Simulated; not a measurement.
Program: an electronic-structure code.

Input:

```yaml
crystal:
  periodic: [false, false, false]
  atoms:
    - { symbol: "N", position_ang: [-0.202, -0.0028, -2.0884] }
    - { symbol: Sn, position_ang: [0.1097, -0.7545, -0.235] }
    - { symbol: "N", position_ang: [1.214, 0.4402, 0.8448] }
    - { symbol: C, position_ang: [0.4419, 0.6432, 1.8433] }
    - { symbol: O, position_ang: [-0.8193, 0.1834, 1.1215] }
    - { symbol: H, position_ang: [-1.1804, -0.3074, -2.406] }
    - { symbol: H, position_ang: [-0.3338, 1.0748, -1.9667] }
    - { symbol: H, position_ang: [0.3839, -2.4505, 0.0158] }
    - { symbol: H, position_ang: [0.4745, 1.1273, 2.8536] }
basis:
  gaussian: { orbitals: def2-SVP }
hamiltonian:
  xc: pbe0
  dispersion: d4
neb:
  order_check: false
  images: 7
  f_tol: 0.05
  max_iterations: 8
  final_atoms:
    - { symbol: "N", position_ang: [-0.202, -0.0028, -2.0884] }
    - { symbol: Sn, position_ang: [0.1097, -0.7545, -0.235] }
    - { symbol: "N", position_ang: [1.214, 0.4402, 0.8448] }
    - { symbol: C, position_ang: [0.4419, 0.6432, 1.8433] }
    - { symbol: O, position_ang: [-0.8193, 0.1834, 1.1215] }
    - { symbol: H, position_ang: [-1.1804, -0.3074, -2.406] }
    - { symbol: H, position_ang: [-0.3338, 1.0748, -1.9667] }
    - { symbol: H, position_ang: [0.3839, -2.4505, 0.0158] }
    - { symbol: H, position_ang: [0.4745, 1.1273, 2.8536] }
  initial_path: idpp
```

Command:

```bash
$ dft run input.yaml --threads 2 --pin off --max-ram 3072MiB --backend cpu --events-out ev --progress --plain --runs-dir out
```

**Question.** What happens when this is run?

**Answer.** The program refused the input.

```
Error: invalid value for `neb.final_atoms`: is identical to crystal.atoms — the two endpoints must differ for a path to exist
```

Time and hardware: the PBE0-D4/def2-SVP path search behind this (9 atoms in its input) lasted 0.02 s of wall time on 2 threads of Arm Neoverse V2. The host was shared with other jobs. The program was a development build.
